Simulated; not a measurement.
Calculated with an electronic-structure code (gas phase, PBE0-D4/def2-TZVP geometries, no zero-point term in ΔE). CBS: MP2 limit from def2 TZ/QZ plus the TZ coupled-cluster correction, frozen cores. One conformer a species, not always the lowest.

Reaction (isomerisation): `CO[SiH](N)S` → `C[Si](N)(O)S`

`CO[SiH](N)S`:

```xyz
12

C    -1.986    0.505   -0.365
O    -0.855    0.455    0.475
Si    0.518   -0.355    0.099
N     1.656   -0.367    1.355
S     1.335    0.671   -1.589
H    -2.287   -0.495   -0.698
H    -1.798    1.122   -1.250
H    -2.811    0.946    0.198
H     0.179   -1.765   -0.221
H     1.547   -0.985    2.143
H     2.158    0.471    1.598
H     2.343   -0.203   -1.745
```

`C[Si](N)(O)S`:

Cartesian coordinates in Å:
```
C -1.507 0.222 0.004
Si 0.327 0.145 0.290
N 0.916 -1.228 -0.543
O 0.718 0.065 1.886
S 1.298 1.980 -0.241
H -1.743 0.424 -1.043
H -1.941 1.021 0.607
H -1.986 -0.720 0.288
H 0.343 -1.694 -1.227
H 1.897 -1.335 -0.746
H 0.814 -0.823 2.236
H 0.861 1.942 -1.512
```

| species | CCSD(T)/CBS(def2) energy (Eh) |
| --- | --- |
| `CO[SiH](N)S` | -859.09823 |
| `C[Si](N)(O)S` | -859.13793 |

Problem. Work out ΔE.

Solution. ΔE = (-859.13793) − (-859.09823) = -0.03970 Eh = -104.2 kJ/mol.

Problem. What do rigid-rotor, harmonic-oscillator terms from PBE0-D4/def2-TZVP frequencies (298.15 K, 1 bar) make of the CCSD(T)/CBS value? (Best estimate.)

Solution. The program gave: ΔZPE = -0.4 kJ/mol, ΔH = -103.7 kJ/mol, ΔS = -2 J/(mol·K), ΔG = -103.3 kJ/mol.

Largest T1 diagnostic among the species: 0.011.

At CCSD(T), def2-SVP lies +23.0 kJ/mol from the extrapolated value and def2-TZVPP +3.6 kJ/mol. Leaving LDA and LC-ωPBE aside and taking each functional with its dispersion term where it has one, the values, not all of them listed here, spread over 10.8 kJ/mol, from r2SCAN0-D4 to BLYP-D4.

Wall times of runs on species here (12 atoms): BLYP-D4/def2-TZVPP single point (2 runs), 0.9 to 1.9 s each; LC-wPBE/def2-TZVPP single point (2 runs), 1.2 to 2.4 s each; CCSD(T)/def2-SVP single point (2 runs), 1.9 to 4.5 s each; r2SCAN0-D4/def2-TZVPP single point (2 runs), 1.9 to 4.8 s each; PBE0-D4/def2-TZVP vibrational analysis (2 runs), 72 s to 2.4 min each; CCSD(T)/def2-TZVPP single point (2 runs), 59 s to 2.8 min each. They ran on 4 threads of AMD EPYC 9R45 or Arm Neoverse V2. The hosts were shared, so the times are rough. The program was a development build.
